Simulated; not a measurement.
Nd III, 58 electrons, occupied as [Xe] 4f4.

Method: Dirac Kohn-Sham, PW91, spin-unpolarised, spherical densities, finite nucleus; open shells fill j = l - 1/2 first; Fermi nuclear charge, rms radius 4.9123 fm; computed with a radial shooting solver on a logarithmic mesh with Libxc functionals.

Energy parts (eV):
part                      energy
total                 -262044.60
kinetic                282566.50
electron-nucleus      -639476.24
Hartree                100961.67
exchange-correlation    -6096.54

Orbitals (lengths in bohr, moments of r in powers of bohr):
orbital,occ.,eigenvalue (eV),<r^4>,<r^2>,small-component weight
1s1/2,2,-43374.52,1.526e-06,0.0007599,4.95e-02
2s1/2,2,-7023.208,0.0002480,0.01197,1.08e-02
2p1/2,2,-6645.867,0.0001551,0.008749,1.09e-02
2p3/2,4,-6125.620,0.0001966,0.01000,1.02e-02
3s1/2,2,-1533.426,0.009930,0.08096,3.35e-03
3p1/2,2,-1372.142,0.009163,0.07596,3.30e-03
3p3/2,4,-1268.295,0.01096,0.08333,3.10e-03
3d3/2,4,-987.1462,0.008217,0.06759,2.98e-03
3d5/2,6,-964.6967,0.008686,0.06967,2.93e-03
4s1/2,2,-315.0417,0.2527,0.4165,1.04e-03
4p1/2,2,-254.1717,0.2940,0.4429,9.74e-04
4p3/2,4,-231.6529,0.3508,0.4838,9.08e-04
4d3/2,4,-131.5864,0.5351,0.5718,7.55e-04
4d5/2,6,-127.6109,0.5668,0.5883,7.37e-04
5s1/2,2,-53.3832,8.759,2.434,2.20e-04
5p1/2,2,-37.1294,14.82,3.106,1.74e-04
5p3/2,4,-34.0692,18.21,3.440,1.58e-04
4f5/2,4,-14.7570,7.786,1.586,3.74e-04
4f7/2,0,-14.3498,8.411,1.641,3.66e-04

The highest occupied level is 4f5/2 at -14.757 eV. Summed over all electrons, <r^2> = 42.07 bohr^2, which gives a Langevin (diamagnetic) susceptibility term of -33.3 x 10^-6 cm^3/mol. For comparison, the ionisation energy in NIST's Atomic Spectra Database is 22.09 eV (semi-empirical). In exact Kohn-Sham theory the highest level is minus the ionisation energy, but local and semilocal functionals leave it too shallow, through self-interaction and a potential that decays too fast; potentials with the right tail come closer. The electron density at the nucleus is 4.536e+05 e/bohr^3.

Beside tabulated values, note that spin-unpolarised runs miss the spin-polarisation part of the exchange energy of open shells.

Timing: the calculation behind this took 0.11 s of wall time on one thread (processor not recorded).
